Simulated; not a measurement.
A set of 12 reactions (hydrolysis), with CCSD(T)/CBS values in kJ/mol:

```tsv
reaction	ΔE
`C#C[CH](Cl)[SnH3]` + H₂O → `C#CC(O)Cl` + `[SnH4]`	65.9
`FC/N=C/Cl` + H₂O → `O/C=N/CF` + HCl	-29.1
`[Cl][GaH][Br]` + H₂O → `[OH][GaH][Br]` + HCl	53.9
`C[O][Sn]([OH])([F])[F]` + H₂O → `[OH][Sn]([OH])([F])[F]` + CH₃OH	-0.1
`[F][Ti]([SH])([Cl])[Cl]` + H₂O → `[OH][Ti]([F])([Cl])[Cl]` + H₂S	-31.6
`O[SiH2]C[SiH](O)F` + H₂O → `OC[SiH](O)F` + `O[SiH3]`	148.5
`F[SiH](Cl)[S][GeH3]` + H₂O → `O[SiH](F)[S][GeH3]` + HCl	-6.7
`BCCB` + H₂O → `BCCO` + BH₃	105.8
`F[C@H]1S[Si@@H]1F` + H₂O → `O[Si@H]1S[C@H]1F` + H–F	28.0
`ClB1CC1Cl` + H₂O → `OB1CC1Cl` + HCl	-39.5
`[CH3][Mo](=[NH])(=[NH])[OH]` + H₂O → `[NH]=[Mo](=[NH])([OH])[OH]` + CH₄	-89.6
`C[N](C)[Nb](=[NH])([OH])[F]` + H₂O → `[NH]=[Nb]([OH])([OH])[F]` + `CNC`	-21.9
```

Calculated with an electronic-structure code (gas phase, PBE0-D4/def2-TZVP geometries, no zero-point term in ΔE). CBS: MP2 limit from def2 TZ/QZ plus the TZ coupled-cluster correction, frozen cores. This one scheme is used for every species. Double bonds are as drawn, so ΔE can hold a change between cis and trans. DFT in def2-TZVPP. B3LYP here is the variant with VWN-RPA as its local correlation; programs differ in this. def2 core potentials past Kr. For Br, Ga, Ge, Mo, Nb, Sn, Ti outer-core shells are correlated without core-valence functions, which leaves a few kJ/mol of doubt a bond. Scalar relativity is left out up to krypton. One conformer a species, not always the lowest.

Give the mean, mean absolute and largest difference (level minus CCSD(T)/CBS, kJ/mol) for: B3LYP-D4, ωB97X-V, ωB97M-V, B2PLYP, PBE, r2SCAN, HF/def2-TZVPP, SCS-MP2/def2-TZVPP, CCSD(T)/def2-TZVPP, HF/def2-QZVPP, MP2/def2-QZVPP, HF/CBS(def2), MP2/CBS(def2), CCSD/CBS(def2). (Best estimate.)

Computed: 
```tsv
level	mean	mean absolute	largest
B3LYP-D4	-8.5	8.9	-19.0
ωB97X-V	-10.6	10.8	-21.9
ωB97M-V	-7.1	7.4	-18.5
B2PLYP	-8.9	9.3	-17.4
PBE	-6.7	9.6	-25.1
r2SCAN	-7.2	8.7	-22.9
HF/def2-TZVPP	-21.8	24.1	-78.9
SCS-MP2/def2-TZVPP	-5.0	5.0	-13.0
CCSD(T)/def2-TZVPP	-4.8	4.8	-11.9
HF/def2-QZVPP	-21.2	23.6	-77.8
MP2/def2-QZVPP	4.2	5.1	15.0
HF/CBS(def2)	-21.1	23.5	-77.6
MP2/CBS(def2)	6.1	6.6	17.2
CCSD/CBS(def2)	-2.8	3.5	-10.9
```

The largest T1 diagnostic in the set is 0.026, for `[F][Ti]([SH])([Cl])[Cl]` (customary mark 0.02).

CCSD(T)/CBS is a level of theory with its own doubt, and the functionals carry their triple-zeta basis error, so these figures describe this set and don't rank the functionals.

Wall-clock times of runs on species here (2 to 15 atoms): PBE0-D4/def2-TZVPP single point (34 runs), 0.15 to 16 s each on 2 to 4 threads, plus one NVIDIA H100 GPU for 2 of the runs; B97M-V/def2-TZVPP single point (32 runs), 0.45 to 20 s each on 2 to 4 threads, plus one NVIDIA H100 GPU for one of the runs; MP2/def2-QZVPP single point (26 runs), 4.2 to 40 s each on 2 to 4 threads, plus one NVIDIA H100 GPU for 3 of the runs; PBE0-D4/def2-TZVP vibrational analysis (31 runs), 0.8 s to 3.3 min each on 2 to 4 threads, plus one NVIDIA H100 GPU for one of the runs. They ran on various AMD EPYC, Arm Neoverse and Intel Xeon processors (where recorded). Some hosts and some GPUs were shared, and the program was a development build.
